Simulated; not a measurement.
Reactions of `[Cl][SnH]([Cl])[Cl]`.

Computed with an electronic-structure code on PBE0-D4/def2-TZVP structures; ΔE is electronic, products minus reactants. CCSD(T)/CBS is the MP2 limit (def2-TZVPP, def2-QZVPP) plus CCSD(T) − MP2 in def2-TZVPP, frozen cores. This one scheme is used for every species. Double bonds are as drawn, so ΔE can hold a change between cis and trans. Functionals use def2-TZVPP. Elements past krypton have def2 core potentials. For Br, I, In, Sn, Ti outer-core shells are correlated without core-valence functions, which leaves a few kJ/mol of doubt a bond. Scalar relativity is left out up to krypton. Each species was taken in one conformer, which may not be the lowest.

| reaction | ωB97M-V (kcal/mol) | PBE-D4 (kcal/mol) | CCSD(T)/CBS(def2) (kcal/mol) |
| --- | --- | --- | --- |
| `[Cl][SnH]([Cl])[Cl]` + `C/C(Br)=C\F` → `[Cl][SnH]([Cl])[Br]` + `C/C(Cl)=C/F` | -2.0 | -2.4 | -2.1 |
| `[Cl][SnH]([Cl])[Cl]` + `Cl[SiH2]C#C[SiH2]Cl` → `[Cl][Sn]([Cl])([Cl])[Cl]` + `[SiH3]C#C[SiH2]Cl` | 4.5 | 3.5 | 3.6 |
| `[Cl][SnH]([Cl])[Cl]` + `CCOB(C)F` → `[CH3][Sn]([Cl])([Cl])[Cl]` + `CCOBF` | 1.8 | 1.2 | -0.2 |
| `[Cl][SnH]([Cl])[Cl]` + `[F][Ti]([SH])([SH])[SH]` → `[F][SnH]([Cl])[Cl]` + `[SH][Ti]([SH])([SH])[Cl]` | 13.2 | 12.4 | 10.2 |
| `[Cl][SnH]([Cl])[Cl]` + `CO[SiH](C#N)OC` → `C[O][SnH]([Cl])[Cl]` + `CO[SiH](Cl)C#N` | 14.9 | 12.4 | 13.9 |
| `[Cl][SnH]([Cl])[Cl]` + `CC(C)(C)[NH][In]([F])[F]` → `CC(C)(C)[NH][Sn]([Cl])([Cl])[Cl]` + `[F][InH][F]` | -3.5 | -2.7 | -2.4 |
| `[Cl][SnH]([Cl])[Cl]` + `O[SiH2]/C(O)=C/S` → `[SH][SnH]([Cl])[Cl]` + `O[SiH2]/C(O)=C\Cl` | 13.1 | 12.3 | 13.3 |
| `[Cl][SnH]([Cl])[Cl]` + `C#C` → `C#[C][SnH]([Cl])[Cl]` + HCl | 17.7 | 18.0 | 16.8 |
| `[Cl][SnH]([Cl])[Cl]` + `C=C[SiH2]I` → `[Cl][Sn]([Cl])([Cl])[I]` + `C=C[SiH3]` | -2.3 | -3.2 | -3.8 |
| `[Cl][SnH]([Cl])[Cl]` + `C#[C][SnH2][CH3]` → `[Cl][SnH2][Cl]` + `C#[C][SnH]([CH3])[Cl]` | -3.2 | -2.7 | -3.3 |

Largest T1 diagnostic: 0.028, for `[SH][Ti]([SH])([SH])[Cl]`, so its coupled-cluster energy is less sure.

Wall-clock times of runs on species here (2 to 19 atoms): PBE-D4/def2-TZVPP single point (31 runs), 0.25 to 7 s each on 2 to 6 threads, plus one NVIDIA H100 GPU for 6 of the runs; PBE0-D4/def2-TZVP vibrational analysis (21 runs), 1.5 s to 5.9 min each on 2 to 4 threads, plus one NVIDIA H100 GPU for 2 of the runs. They ran on various AMD EPYC, Arm Neoverse and Intel Xeon processors (where recorded). Some hosts and some GPUs were shared, so the times are rough. The program was a development build.
